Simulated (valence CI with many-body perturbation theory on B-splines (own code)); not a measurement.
## Which ion has this spectrum?

A relativistic CI+MBPT calculation for an atom or ion with 41 electrons gives these levels (eV):

```csv
J,Parity,E,g
5/2,even,0.000,1.27
5/2,even,31.276,1.34
7/2,even,36.798,1.17
3/2,even,37.533,1.15
11/2,even,37.973,1.10
9/2,even,40.141,1.13
5/2,even,41.757,1.13
1/2,even,43.394,1.76
7/2,even,43.743,1.07
3/2,even,51.811,0.80
5/2,even,67.573,1.32
7/2,even,71.743,1.21
11/2,even,72.471,1.09
9/2,even,73.160,1.15
```

The energies are calculated, and their last digits are not significant.

Problem. Which is it?
A. Fr46+
B. At44+
C. Pb41+
D. Rn45+

Solution. B. At44+, ground level (4d3/2^4 4d5/2) J=5/2.

Run time: the calculation behind this needed 6.8 min of wall time on one thread of Intel Xeon Platinum 8259CL (Skylake/Cascade Lake). The host was shared with other jobs, which can slow a run.
